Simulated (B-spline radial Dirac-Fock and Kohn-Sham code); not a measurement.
## Atomic einsteinium: differential elastic cross section for electrons at 145 keV

The computed values come from a B-spline atomic structure program: relativistic (Dirac) partial waves in the static field of the Dirac-Fock atom with Furness-McCarthy exchange, without polarisation or absorption potentials.

```csv
θ (°),dσ/dΩ (a₀²/sr),Sherman function
0,1340,0.000
10,0.232,0.000
20,0.0204,0.007
30,0.00476,0.035
40,0.00176,0.064
50,0.000884,0.057
60,0.000541,0.001
70,0.000374,-0.096
80,0.000278,-0.214
90,0.000216,-0.337
100,0.000174,-0.447
110,0.000145,-0.534
120,0.000123,-0.585
130,0.000108,-0.593
140,9.67e-05,-0.552
150,8.89e-05,-0.464
160,8.37e-05,-0.335
170,8.08e-05,-0.176
180,7.98e-05,0.000
```

Question: What integrated cross sections go with this distribution?

Answer: The total elastic cross section is 0.876 a₀², the first transport cross section 0.00445 a₀² and the second, weighted with (3/2) sin²θ, 0.00947 a₀². The mean deflection is ⟨1 − cos θ⟩ = 0.00508, and 0.094 % of the collisions scatter beyond 90°.
